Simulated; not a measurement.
Values are calculated unless marked as measured or tabulated.
Problem. The mean radii <r> (bohr) of the occupied orbitals of an atom or ion are listed with their occupations. Code: a radial shooting solver on a logarithmic mesh with Libxc functionals. Model: non-relativistic Kohn-Sham, LB94 model potential, spin-polarised, spherical densities, point nucleus.

| orbital | occ. | <r> |
|---|---|---|
| 1s down | 1 | 0.01758 |
| 1s up | 1 | 0.01758 |
| 2s up | 1 | 0.07375 |
| 2s down | 1 | 0.07375 |
| 2p up | 3 | 0.06222 |
| 2p down | 3 | 0.06222 |
| 3s up | 1 | 0.1846 |
| 3s down | 1 | 0.1846 |
| 3p up | 3 | 0.1754 |
| 3p down | 3 | 0.1754 |
| 3d up | 5 | 0.1524 |
| 3d down | 5 | 0.1524 |
| 4s up | 1 | 0.4001 |
| 4s down | 1 | 0.4003 |
| 4p up | 3 | 0.4010 |
| 4p down | 3 | 0.4012 |
| 4d up | 5 | 0.4007 |
| 4d down | 5 | 0.4010 |
| 4f up | 7 | 0.3960 |
| 4f down | 7 | 0.3962 |
| 5s up | 1 | 0.8409 |
| 5s down | 1 | 0.8385 |
| 5p up | 3 | 0.8816 |
| 5p down | 3 | 0.8789 |
| 5d up | 5 | 0.9872 |
| 5d down | 2 | 0.9842 |

Name the element and its charge. Open shells, if any, are filled with parallel spins first.

Solution. Z = 86, radon, charge +11: Rn11+ in [Xe] 4f14 5d7. The 1s radius gives Z: for a bare nucleus <r> = 1.5/Z, 0.01744 bohr for Z = 86, and screening makes it slightly larger (0.01758 here). The occupations add up to 75, and the charge is Z minus that.

Cost: the calculation behind this needed 0.26 s on one thread (processor not recorded).
